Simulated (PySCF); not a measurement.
MCl cations for M along the halogens

CCSD(T) with double-zeta basis sets in PySCF, for the lowest determinant that a PBE0 search found; no spin–orbit coupling. De refers to high-spin ground-configuration atoms (the charge goes to the atom of lower measured ionisation energy or higher electron affinity, which is not always the lowest computed limit).

```json
{"M": "F", "basis": "def2-SVPD", "reference, frozen orbitals": "UHF, 6", "charged atom": "Cl+", "state (unpaired electrons)": "doublet (π ↑)", "Re (Å)": "1.586", "ωe (cm⁻¹)": "857", "De (eV)": "2.13"}
{"M": "Cl", "basis": "jorge-DZP-DKH", "reference, frozen orbitals": "UHF, 10", "charged atom": "Cl+", "state (unpaired electrons)": "doublet (π ↑)", "Re (Å)": "1.955", "ωe (cm⁻¹)": "598", "De (eV)": "3.03"}
{"M": "Br", "basis": "cc-pVDZ-PP/cc-pV(D+d)Z", "reference, frozen orbitals": "UHF, 9", "charged atom": "Br+", "state (unpaired electrons)": "doublet (π ↑)", "Re (Å)": "2.087", "ωe (cm⁻¹)": "479", "De (eV)": "2.35"}
{"M": "I", "basis": "def2-SVP", "reference, frozen orbitals": "UHF, 9", "charged atom": "I+", "state (unpaired electrons)": "doublet (π ↑)", "Re (Å)": "2.308", "ωe (cm⁻¹)": "401", "De (eV)": "1.85"}
{"M": "At", "basis": "def2-SVP", "reference, frozen orbitals": "UHF, 9", "charged atom": "At+", "state (unpaired electrons)": "doublet (π ↑)", "Re (Å)": "2.419", "ωe (cm⁻¹)": "365", "De (eV)": "n/a"}
```

The shortest bond is that of ClF⁺ (1.586 Å), the longest that of AtCl⁺ (2.419 Å).

The rows differ in basis set, which adds steps of its own.

Down a group the atoms grow and get heavier, so bonds lengthen and wavenumbers fall; this series shows no clear exception.

Correlated steps freeze the inner cores (6 to 10 orbitals); shallow outer-core shells are correlated. Correlated levels converge slowly with the basis: in double zeta they bind strong bonds too weakly, by up to about 1 eV, and carry superposition errors of some tenths. These are scalar-relativistic numbers at best; spin–orbit coupling would shift them, the dissociation energy most. For an ion De counts to the pair picked by the measured ionisation energies or electron affinities, which need not be the lowest pair at this level. States were picked by a PBE0 search and need not be the measured ground states.
